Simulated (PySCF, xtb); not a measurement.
Al(Me)(vinyl)(NH2) (C₃H₈AlN), SMILES C=[CH][Al]([CH3])[NH2]. The values are those of a single conformer.

Harmonic wavenumbers (cm⁻¹) from GFN2-xTB (xtb) at its own minimum, in rising order: 56, 62, 98, 133, 186, 201, 224, 374, 421, 438, 501, 556, 569, 676, 814, 919, 969, 1040, 1244, 1300, 1410, 1455, 1464, 1488, 1622, 2915, 2929, 2936, 2943, 3016, 3054, 3405, 3424.

Q: What does B3LYP-D3(BJ)/def2-SVP (PySCF 2.14.0) give at its own minimum? (Estimate from the structure and the level; the computed values follow.)

A: 15, 62, 118, 175, 189, 296, 368, 435, 446, 543, 613, 639, 653, 741, 838, 987, 1001, 1064, 1219, 1274, 1423, 1430, 1431, 1531, 1648, 3013, 3082, 3089, 3094, 3108, 3167, 3570, 3652. Paired by order, the mean absolute difference is 72 cm⁻¹ and the zero-point energies are 61.2 and 64.2 kcal/mol.
